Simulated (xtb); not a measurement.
xtb input (GFN2-xTB):

```bash
xtb mol.xyz --gfn 2 --sp --chrg -1 --uhf 0
```
mol.xyz:
```
6

C      1.19116540     0.02436462     0.00315701
C     -0.01664926    -0.30007511     0.51891372
O     -1.07559004     0.18044252    -0.35335896
H      1.32540947     0.57277564    -0.94124711
H      2.09861003    -0.26004892     0.53013007
H     -1.86639598    -0.10200392     0.10556434
```

End of the output:

```
         :::::::::::::::::::::::::::::::::::::::::::::::::::::
         ::                     SUMMARY                     ::
         :::::::::::::::::::::::::::::::::::::::::::::::::::::
         :: total energy              -9.926444756221 Eh    ::
         :: gradient norm              0.043097223408 Eh/a0 ::
         :: HOMO-LUMO gap              4.340036332803 eV    ::
         ::.................................................::
         :: SCC energy               -10.024010126475 Eh    ::
         :: -> isotropic ES            0.177644285214 Eh    ::
         :: -> anisotropic ES          0.000485382412 Eh    ::
         :: -> anisotropic XC          0.001508401424 Eh    ::
         :: -> dispersion             -0.002528262323 Eh    ::
         :: repulsion energy           0.097565370254 Eh    ::
         :: add. restraining           0.000000000000 Eh    ::
         :: total charge              -1.000000000000 e     ::
         :::::::::::::::::::::::::::::::::::::::::::::::::::::

           -------------------------------------------------
          |                Property Printout                |
           -------------------------------------------------

    * Orbital Energies and Occupations

         #    Occupation            Energy/Eh            Energy/eV
      -------------------------------------------------------------
         1        2.0000           -0.4297196             -11.6933
         2        2.0000           -0.3302316              -8.9861
         3        2.0000           -0.2895272              -7.8784
         4        2.0000           -0.2752957              -7.4912
         5        2.0000           -0.2156052              -5.8669
         6        2.0000           -0.2121101              -5.7718
         7        2.0000           -0.1876702              -5.1068
         8        2.0000           -0.0802153              -2.1828
         9        2.0000           -0.0499604              -1.3595 (HOMO)
        10                          0.1095330               2.9805 (LUMO)
        11                          0.3111781               8.4676
        12                          0.3928369              10.6896
        13                          0.4201026              11.4316
        14                          0.5757311              15.6664
Note: The following floating-point exceptions are signalling: IEEE_UNDERFLOW_FLAG IEEE_DENORMAL
normal termination of xtb
        15                          0.7942669              21.6131
      -------------------------------------------------------------
                  HL-Gap            0.1594934 Eh            4.3400 eV
             Fermi-level            0.0297863 Eh            0.8105 eV

     #   Z          covCN         q      C6AA      α(0)
     1   6 C        2.832    -0.135    31.446     9.189
     2   6 C        1.825    -0.266    39.226    10.119
     3   8 O        1.654    -0.533    23.605     6.559
     4   1 H        0.923    -0.135     6.961     4.126
     5   1 H        0.925    -0.129     6.715     4.052
     6   1 H        0.806     0.198     1.129     1.669

 Mol. C6AA /au·bohr⁶  :        526.968277
 Mol. C8AA /au·bohr⁸  :      11502.572648
 Mol. α(0) /au        :         35.714045

Wiberg/Mayer (AO) data.
largest (>0.10) Wiberg bond orders for each atom

 ---------------------------------------------------------------------------
     #   Z sym  total        # sym  WBO       # sym  WBO       # sym  WBO
 ---------------------------------------------------------------------------
     1   6 C    3.865 --     2 C    1.892     5 H    0.966     4 H    0.946
     2   6 C    2.837 --     1 C    1.892     3 O    0.912
     3   8 O    1.936 --     6 H    0.952     2 C    0.912
     4   1 H    0.982 --     1 C    0.946
     5   1 H    0.983 --     1 C    0.966
     6   1 H    0.961 --     3 O    0.952
 ---------------------------------------------------------------------------

Topologies differ in total number of bonds
Writing topology from bond orders to xtbtopo.mol

molecular dipole:
                 x           y           z       tot (Debye)
 q only:       -0.763      -0.158       0.244
   full:       -0.668       0.086      -0.174       1.768
molecular quadrupole (traceless):
                xx          xy          yy          xz          yz          zz
 q only:       -2.620       0.557       1.844      -1.153       0.877       0.776
  q+dip:        0.022       1.217       0.806      -2.165       1.322      -0.828
   full:        0.025       0.907       0.980      -1.642       1.649      -1.005

           -------------------------------------------------
          | TOTAL ENERGY               -9.926444756221 Eh   |
          | GRADIENT NORM               0.043097223408 Eh/α |
          | HOMO-LUMO GAP               4.340036332803 eV   |
           -------------------------------------------------

------------------------------------------------------------------------
------------------------------------------------------------------------
 total:
 SCF:
```

It need not be the lowest isomer of its formula. Whether it binds its extra electron was not tested at this geometry.
